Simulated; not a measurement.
**Molecular dynamics of C2H2I, charge -1**

The input (input.yaml):

```yaml
crystal:
  periodic: [false, false, false]
  atoms:
    - { symbol: C, position_ang: [-0.507391, 0.295333, -0.130278] }
    - { symbol: C, position_ang: [0.614402, -0.054254, -0.786362] }
    - { symbol: I, position_ang: [1.951247, -1.215514, 0.750393] }
    - { symbol: H, position_ang: [-1.238585, 0.860706, -0.755611] }
    - { symbol: H, position_ang: [-0.819674, 0.113729, 0.921858] }
total_charge: -1
magnetization:
  spin_polarized: true
basis:
  gaussian: { orbitals: def2-SVP }
hamiltonian:
  xc: lda
md:
  timestep: 0.5
  n_steps: 100
  ensemble: nvt_langevin
  temperature: 700.0
  initial_velocities: maxwell_boltzmann
  seed: 202201
  friction: 0.02
```

Run as:

```bash
$ dft run input.yaml --threads 1 --pin off --max-ram 2048MiB --backend cpu --events-out ev --progress --plain --runs-dir out
```

It starts from a relaxed structure.

Output, in part (one step line in 2, the closing report, with atoms numbered from 0; the dipole of an ion depends on the origin):

```
md step     0: t =     0.00 fs  T =   560.0 K  F+E_penalty+E_count = -10173.08331257 eV  E_kin = 0.361928 eV  (28 SCF iters)
md step     2: t =     1.00 fs  T =   540.9 K  F+E_penalty+E_count = -10173.06061583 eV  E_kin = 0.349582 eV  (32 SCF iters)
md step     4: t =     2.00 fs  T =   498.7 K  F+E_penalty+E_count = -10173.01759957 eV  E_kin = 0.322340 eV  (32 SCF iters)
md step     6: t =     3.00 fs  T =   482.6 K  F+E_penalty+E_count = -10172.98422371 eV  E_kin = 0.311882 eV  (32 SCF iters)
md step     8: t =     4.00 fs  T =   460.3 K  F+E_penalty+E_count = -10172.96914542 eV  E_kin = 0.297513 eV  (32 SCF iters)
md step    10: t =     5.00 fs  T =   484.7 K  F+E_penalty+E_count = -10172.94318475 eV  E_kin = 0.313289 eV  (32 SCF iters)
md step    12: t =     6.00 fs  T =   378.9 K  F+E_penalty+E_count = -10172.91678151 eV  E_kin = 0.244893 eV  (33 SCF iters)
md step    14: t =     7.00 fs  T =   233.6 K  F+E_penalty+E_count = -10172.89030293 eV  E_kin = 0.150998 eV  (33 SCF iters)
md step    16: t =     8.00 fs  T =   326.0 K  F+E_penalty+E_count = -10172.88923566 eV  E_kin = 0.210684 eV  (33 SCF iters)
md step    18: t =     9.00 fs  T =   321.9 K  F+E_penalty+E_count = -10172.90759685 eV  E_kin = 0.208047 eV  (33 SCF iters)
md step    20: t =    10.00 fs  T =   340.8 K  F+E_penalty+E_count = -10172.91881286 eV  E_kin = 0.220289 eV  (32 SCF iters)
md step    22: t =    11.00 fs  T =   380.7 K  F+E_penalty+E_count = -10172.89388179 eV  E_kin = 0.246031 eV  (32 SCF iters)
md step    24: t =    12.00 fs  T =   224.5 K  F+E_penalty+E_count = -10172.82005607 eV  E_kin = 0.145098 eV  (33 SCF iters)
md step    26: t =    13.00 fs  T =   116.9 K  F+E_penalty+E_count = -10172.77260879 eV  E_kin = 0.075525 eV  (34 SCF iters)
md step    28: t =    14.00 fs  T =   101.0 K  F+E_penalty+E_count = -10172.78701520 eV  E_kin = 0.065256 eV  (33 SCF iters)
md step    30: t =    15.00 fs  T =   206.3 K  F+E_penalty+E_count = -10172.84478605 eV  E_kin = 0.133358 eV  (33 SCF iters)
md step    32: t =    16.00 fs  T =   327.9 K  F+E_penalty+E_count = -10172.89349295 eV  E_kin = 0.211912 eV  (31 SCF iters)
md step    34: t =    17.00 fs  T =   357.6 K  F+E_penalty+E_count = -10172.89710357 eV  E_kin = 0.231103 eV  (32 SCF iters)
md step    36: t =    18.00 fs  T =   348.5 K  F+E_penalty+E_count = -10172.87692414 eV  E_kin = 0.225237 eV  (30 SCF iters)
md step    38: t =    19.00 fs  T =   298.6 K  F+E_penalty+E_count = -10172.86928911 eV  E_kin = 0.192955 eV  (32 SCF iters)
md step    40: t =    20.00 fs  T =   378.5 K  F+E_penalty+E_count = -10172.89473691 eV  E_kin = 0.244628 eV  (33 SCF iters)
md step    42: t =    21.00 fs  T =   458.5 K  F+E_penalty+E_count = -10172.92003188 eV  E_kin = 0.296349 eV  (32 SCF iters)
md step    44: t =    22.00 fs  T =   530.1 K  F+E_penalty+E_count = -10172.90687082 eV  E_kin = 0.342600 eV  (32 SCF iters)
md step    46: t =    23.00 fs  T =   403.1 K  F+E_penalty+E_count = -10172.81768669 eV  E_kin = 0.260554 eV  (32 SCF iters)
md step    48: t =    24.00 fs  T =   245.9 K  F+E_penalty+E_count = -10172.73240294 eV  E_kin = 0.158904 eV  (32 SCF iters)
md step    50: t =    25.00 fs  T =   281.8 K  F+E_penalty+E_count = -10172.73690810 eV  E_kin = 0.182124 eV  (32 SCF iters)
md step    52: t =    26.00 fs  T =   470.3 K  F+E_penalty+E_count = -10172.81968858 eV  E_kin = 0.303941 eV  (32 SCF iters)
md step    54: t =    27.00 fs  T =   632.1 K  F+E_penalty+E_count = -10172.90529962 eV  E_kin = 0.408544 eV  (32 SCF iters)
md step    56: t =    28.00 fs  T =   625.4 K  F+E_penalty+E_count = -10172.92628505 eV  E_kin = 0.404168 eV  (32 SCF iters)
md step    58: t =    29.00 fs  T =   690.9 K  F+E_penalty+E_count = -10172.91570448 eV  E_kin = 0.446525 eV  (32 SCF iters)
md step    60: t =    30.00 fs  T =   667.3 K  F+E_penalty+E_count = -10172.88713861 eV  E_kin = 0.431299 eV  (33 SCF iters)
md step    62: t =    31.00 fs  T =   572.7 K  F+E_penalty+E_count = -10172.86851582 eV  E_kin = 0.370147 eV  (32 SCF iters)
md step    64: t =    32.00 fs  T =   611.4 K  F+E_penalty+E_count = -10172.86353846 eV  E_kin = 0.395148 eV  (32 SCF iters)
md step    66: t =    33.00 fs  T =   576.7 K  F+E_penalty+E_count = -10172.85064429 eV  E_kin = 0.372691 eV  (32 SCF iters)
md step    68: t =    34.00 fs  T =   499.3 K  F+E_penalty+E_count = -10172.81391164 eV  E_kin = 0.322704 eV  (32 SCF iters)
md step    70: t =    35.00 fs  T =   477.3 K  F+E_penalty+E_count = -10172.76380823 eV  E_kin = 0.308506 eV  (34 SCF iters)
md step    72: t =    36.00 fs  T =   516.1 K  F+E_penalty+E_count = -10172.72627151 eV  E_kin = 0.333551 eV  (33 SCF iters)
md step    74: t =    37.00 fs  T =   494.3 K  F+E_penalty+E_count = -10172.75002133 eV  E_kin = 0.319462 eV  (32 SCF iters)
md step    76: t =    38.00 fs  T =   601.7 K  F+E_penalty+E_count = -10172.81260289 eV  E_kin = 0.388891 eV  (31 SCF iters)
md step    78: t =    39.00 fs  T =   757.3 K  F+E_penalty+E_count = -10172.86007492 eV  E_kin = 0.489411 eV  (31 SCF iters)
md step    80: t =    40.00 fs  T =   739.4 K  F+E_penalty+E_count = -10172.87351179 eV  E_kin = 0.477848 eV  (32 SCF iters)
md step    82: t =    41.00 fs  T =   624.2 K  F+E_penalty+E_count = -10172.85732763 eV  E_kin = 0.403407 eV  (32 SCF iters)
md step    84: t =    42.00 fs  T =   577.8 K  F+E_penalty+E_count = -10172.85256851 eV  E_kin = 0.373426 eV  (32 SCF iters)
md step    86: t =    43.00 fs  T =   643.2 K  F+E_penalty+E_count = -10172.86904157 eV  E_kin = 0.415718 eV  (32 SCF iters)
md step    88: t =    44.00 fs  T =   590.8 K  F+E_penalty+E_count = -10172.88485440 eV  E_kin = 0.381858 eV  (32 SCF iters)
md step    90: t =    45.00 fs  T =   634.1 K  F+E_penalty+E_count = -10172.87889465 eV  E_kin = 0.409802 eV  (32 SCF iters)
md step    92: t =    46.00 fs  T =   582.2 K  F+E_penalty+E_count = -10172.85921582 eV  E_kin = 0.376276 eV  (32 SCF iters)
md step    94: t =    47.00 fs  T =   582.4 K  F+E_penalty+E_count = -10172.84329957 eV  E_kin = 0.376433 eV  (32 SCF iters)
md step    96: t =    48.00 fs  T =   624.9 K  F+E_penalty+E_count = -10172.85774913 eV  E_kin = 0.403857 eV  (31 SCF iters)
md step    98: t =    49.00 fs  T =   792.6 K  F+E_penalty+E_count = -10172.92511691 eV  E_kin = 0.512274 eV  (32 SCF iters)
md step   100: t =    50.00 fs  T =   838.1 K  F+E_penalty+E_count = -10172.98890108 eV  E_kin = 0.541694 eV  (29 SCF iters)
Total energy: -10172.98892556 eV, -373.8504475149 hartree
Atom 0 at    -0.627893     0.265208    -0.072068 Å, force    -0.289128     0.415791     1.874748 eV/Å
Atom 1 at     0.484328    -0.128947    -0.700688 Å, force     0.145758    -0.052103    -0.717204 eV/Å
Atom 2 at     1.953682    -1.213518     0.735585 Å, force    -0.170298     0.039962     0.127298 eV/Å
Atom 3 at    -1.358989     0.902168    -0.608418 Å, force    -0.012766    -0.070364    -0.559962 eV/Å
Atom 4 at    -0.905356     0.274063     1.042320 Å, force     0.326435    -0.333286    -0.724880 eV/Å
Dipole moment:     0.371461    -0.289131     0.609853 e Å
```

The run went to its last step. The mean temperature of the second half is 14 % below the set value. A run of 0.05 ps of so small a system gives no equilibrium averages. Limits of this set-up: an anion without diffuse functions.

The same pairs are bonded in the first frame and the last. Pairs count as bonded within 1.25 times the sum of covalent radii (0.12 Å more for H–H).

Last frame:

```xyz
5
Properties=species:S:1:pos:R:3
C -0.628 0.265 -0.072
C 0.484 -0.129 -0.701
I 1.954 -1.214 0.736
H -1.359 0.902 -0.608
H -0.905 0.274 1.042
```

The run took 110 s on 1 thread of Arm Neoverse V2 (shared host), peak memory 0.11 GiB.
